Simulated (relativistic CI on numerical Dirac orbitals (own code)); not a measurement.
**Calculated levels, Pa62+**

Computed by Dirac-Coulomb-Breit CI, separate exchange-only KLI orbitals for each configuration, model QED, unscaled Slater integrals (own radial code, finite nucleus).

Configuration list (outside the closed core [Ar]): 3d10.4s, 3d10.4p, 3d10.4d, 3d10.4f, 3d10.5s, 3d10.5p, 3d10.5d, 3d10.5f, 3d10.5g, 3d9.4s2, 3d10.6s, 3d10.6p, 3d10.6d, 3d10.6f, 3d9.4s.4p, 3d10.7s, 3d9.4s.4d, 3d10.8s, 3d9.4s.4f, 3d9.4s.5s, 3d9.4s.5p, 3d9.4s.5d, 3d9.4s.5f. Double excitations out of closed p, d and f shells are left out; levels of such configurations are missing from the list, as are those of other unlisted configurations, and high levels can miss mixing partners.

The lowest level is 3d10.4s 2S_1/2, with 100 % of that term; Hund's rules for 3d10.4s give 2S with J = 1/2, in agreement.

```
No.  Configuration  Term     J   E (eV)    %  Next component (%)            jj configuration (%)
  1        3d10.4s    2S   1/2     0.00  100                                            4s (100)
  2        3d10.4p   2P°   1/2   143.41  100                                         4p1/2 (100)
  3        3d10.4p   2P°   3/2   447.90  100                                         4p3/2 (100)
  4        3d10.4d    2D   3/2   656.64  100                                         4d3/2 (100)
  5        3d10.4d    2D   5/2   719.33  100                                         4d5/2 (100)
  6        3d10.4f   2F°   5/2   938.04  100                                         4f5/2 (100)
  7        3d10.4f   2F°   7/2   956.59  100                                         4f7/2 (100)
  8        3d10.5s    2S   1/2  1769.13  100                                            5s (100)
  9        3d10.5p   2P°   1/2  1839.58  100                                         5p1/2 (100)
 10        3d10.5p   2P°   3/2  1984.48  100                                         5p3/2 (100)
 11        3d10.5d    2D   3/2  2085.15  100                                         5d3/2 (100)
 12        3d10.5d    2D   5/2  2115.91  100                                         5d5/2 (100)
 13        3d10.5f   2F°   5/2  2213.87  100                                         5f5/2 (100)
 14        3d10.5f   2F°   7/2  2224.26  100                                         5f7/2 (100)
 15        3d10.5g    2G   7/2  2277.67  100                                         5g7/2 (100)
 16        3d10.5g    2G   9/2  2282.25  100                                         5g9/2 (100)
 17        3d9.4s2    2D   5/2  2607.35  100                                       3d5/2^5 (100)
 18        3d10.6s    2S   1/2  2658.77  100                                            6s (100)
 19        3d10.6p   2P°   1/2  2698.17  100                                         6p1/2 (100)
 20      3d9.4s.4p   4D°   5/2  2730.57   29              29 4P°          3d5/2^5 4s 4p1/2 (100)
 21      3d9.4s.4p   2F°   7/2  2741.67   40              36 4F°          3d5/2^5 4s 4p1/2 (100)
 22      3d9.4s.4p   2F°   5/2  2742.48   38              25 2D°          3d5/2^5 4s 4p1/2 (100)
 23      3d9.4s.4p   2P°   3/2  2743.64   37              31 2D°          3d5/2^5 4s 4p1/2 (100)
 24        3d10.6p   2P°   3/2  2778.45  100                                         6p3/2 (100)
 25        3d9.4s2    2D   3/2  2786.09  100                               3d3/2^3 3d5/2^6 (100)
 26        3d10.6d    2D   3/2  2834.57  100                                         6d3/2 (100)
 27        3d10.6d    2D   5/2  2851.97  100                                         6d5/2 (100)
 28        3d10.6f   2F°   5/2  2905.30  100                                         6f5/2 (100)
 29      3d9.4s.4p   4F°   3/2  2909.72   64              16 2D°  3d3/2^3 3d5/2^6 4s 4p1/2 (100)
 30        3d10.6f   2F°   7/2  2911.48  100                                         6f7/2 (100)
 31      3d9.4s.4p   2F°   5/2  2920.68   39              35 4F°  3d3/2^3 3d5/2^6 4s 4p1/2 (100)
 32      3d9.4s.4p   2P°   3/2  2923.25   29              25 2D°  3d3/2^3 3d5/2^6 4s 4p1/2 (100)
 33      3d9.4s.4p   4D°   1/2  2924.40   54              40 2P°  3d3/2^3 3d5/2^6 4s 4p1/2 (100)
 34      3d9.4s.4p   4F°   9/2  3035.07  100                              3d5/2^5 4s 4p3/2 (100)
 35      3d9.4s.4p   2D°   5/2  3040.68   42              31 4P°          3d5/2^5 4s 4p3/2 (100)
 36      3d9.4s.4p   2D°   3/2  3041.02   36              34 2P°          3d5/2^5 4s 4p3/2 (100)
 37      3d9.4s.4p   4D°   7/2  3041.73   58              31 2F°          3d5/2^5 4s 4p3/2 (100)
 38      3d9.4s.4p   2P°   1/2  3042.44   81              11 4P°          3d5/2^5 4s 4p3/2 (100)
 39      3d9.4s.4p   2F°   7/2  3062.68   75              14 4F°          3d5/2^5 4s 4p3/2 (100)
 40      3d9.4s.4p   2P°   3/2  3063.86   69              19 2D°          3d5/2^5 4s 4p3/2 (100)
 41      3d9.4s.4p   2D°   5/2  3067.03   67              19 2F°          3d5/2^5 4s 4p3/2 (100)
 42        3d10.7s    2S   1/2  3169.37  100                                            7s (100)
 43      3d9.4s.4p   4P°   1/2  3212.58   82              13 4D°  3d3/2^3 3d5/2^6 4s 4p3/2 (100)
 44      3d9.4s.4p   4D°   3/2  3217.29   42              39 4P°  3d3/2^3 3d5/2^6 4s 4p3/2 (100)
 45      3d9.4s.4p   2F°   7/2  3217.50   54              39 4F°  3d3/2^3 3d5/2^6 4s 4p3/2 (100)
 46      3d9.4s.4p   4D°   5/2  3219.94   40              24 4F°  3d3/2^3 3d5/2^6 4s 4p3/2 (100)
 47      3d9.4s.4p   2P°   1/2  3240.05   74              25 4D°  3d3/2^3 3d5/2^6 4s 4p3/2 (100)
 48      3d9.4s.4p   2F°   5/2  3242.14   69              16 2D°  3d3/2^3 3d5/2^6 4s 4p3/2 (100)
 49      3d9.4s.4p   2D°   3/2  3245.09   66              14 2P°  3d3/2^3 3d5/2^6 4s 4p3/2 (100)
 50      3d9.4s.4d    4P   3/2  3248.45   45               36 4S           3d5/2^5 4s 4d3/2 (99)
 51      3d9.4s.4d    2G   7/2  3253.72   50               34 4G          3d5/2^5 4s 4d3/2 (100)
 52      3d9.4s.4d    4D   5/2  3255.62   42               22 4F           3d5/2^5 4s 4d3/2 (99)
 53      3d9.4s.4d    2P   1/2  3256.26   35               32 2S          3d5/2^5 4s 4d3/2 (100)
 54      3d9.4s.4d    2G   9/2  3256.90   45               44 4G           3d5/2^5 4s 4d3/2 (99)
 55      3d9.4s.4d    2D   3/2  3260.98   40               24 2P           3d5/2^5 4s 4d3/2 (99)
 56      3d9.4s.4d    4F   7/2  3262.16   33               29 2F           3d5/2^5 4s 4d3/2 (98)
 57      3d9.4s.4d    2F   5/2  3263.14   47               21 2D           3d5/2^5 4s 4d3/2 (99)
 58      3d9.4s.4d    4G  11/2  3312.48  100                              3d5/2^5 4s 4d5/2 (100)
 59      3d9.4s.4d    2P   3/2  3314.78   54               22 4S           3d5/2^5 4s 4d5/2 (99)
 60      3d9.4s.4d    2P   1/2  3317.82   54               30 2S          3d5/2^5 4s 4d5/2 (100)
 61      3d9.4s.4d    4D   7/2  3319.71   56               38 2F          3d5/2^5 4s 4d5/2 (100)
 62      3d9.4s.4d    4F   9/2  3320.52   67               29 2G          3d5/2^5 4s 4d5/2 (100)
 63      3d9.4s.4d    2D   5/2  3321.49   46               33 4P          3d5/2^5 4s 4d5/2 (100)
 64      3d9.4s.4d    2G   9/2  3325.85   71               16 4G           3d5/2^5 4s 4d5/2 (99)
 65      3d9.4s.4d    2P   3/2  3329.65   45               42 2D           3d5/2^5 4s 4d5/2 (99)
 66      3d9.4s.4d    2D   5/2  3330.34   58               26 2F           3d5/2^5 4s 4d5/2 (98)
 67      3d9.4s.4d    2F   7/2  3332.66   67               17 2G           3d5/2^5 4s 4d5/2 (98)
 68      3d9.4s.4d    4P   1/2  3356.95   48               27 2P           3d5/2^5 4s 4d5/2 (87)
 69      3d9.4s.4d    4G   5/2  3430.20   83               16 2F  3d3/2^3 3d5/2^6 4s 4d3/2 (100)
 70      3d9.4s.4d    4D   1/2  3432.60   58               36 2P  3d3/2^3 3d5/2^6 4s 4d3/2 (100)
```

Energies count from the lowest computed level; ° marks odd parity. Filled j subshells are mostly left out of the jj labels.

The mean weight of the leading LS term, summed over parents, in these 70 levels is 72 %, and that of the leading jj configuration (from the same eigenvectors) 100 %, so jj coupling describes them better and the LS labels are nominal.

At this charge energies of transitions that change n are usually good to better than 1 %, and those within a shell (Δn = 0) to a few per cent.

LS names give the leading component of a level, which can be under half, so a name can repeat, a term be missing and a line seem to break the LS rules.

The calculation behind this took 1.2 s (wall time) on one thread of Arm Neoverse V2. The host was shared with other jobs, which can slow a run.
